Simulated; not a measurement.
Molecule: C$_{3}$H$_{5}$FO$_{2}$ (charge 0, singlet). 
Coordinates optimised at B3LYP-D3(BJ)/def2-TZVP:
SMILES: C[C@H](F)C(=O)O
```xyz
11

C     -1.3902    -0.6484     1.0057
C     -0.6170     0.4273     0.2648
F     -1.2563     0.7190    -0.9326
C      0.8218    -0.0055     0.0310
O      1.6172    -0.0944     0.9295
O      1.0969    -0.3001    -1.2475
H     -1.4427    -1.5569     0.4048
H     -0.8979    -0.8733     1.9511
H     -2.4021    -0.2972     1.2039
H     -0.5772     1.3496     0.8488
H      2.0267    -0.5779    -1.2792
```
Charge 0, spin multiplicity 1.

Computed values are from the program. Cores are frozen in the correlated levels unless marked. Open shells are spin-unrestricted. No spin-orbit coupling. No relativistic terms. CBS marks a two-point X^-3 extrapolation of the correlation energy; Hartree-Fock from the larger set. The bracket is a focal-point correction in the basis named.

```
Item                                                                               Result
---------------------  ------------------------------------------------------------------
atomisation energy De  4615.3 kJ/mol at RI-MP2/CBS(cc-pVTZ,cc-pVQZ)+[CCSD(T)-MP2]/cc-pVTZ
total energy            -367.3064 Eh at RI-MP2/CBS(cc-pVTZ,cc-pVQZ)+[CCSD(T)-MP2]/cc-pVTZ
dipole moment                                               0.69 D at CCSD(T)/aug-cc-pVDZ
T1 diagnostic                                                       0.014 at CCSD/cc-pVTZ
```
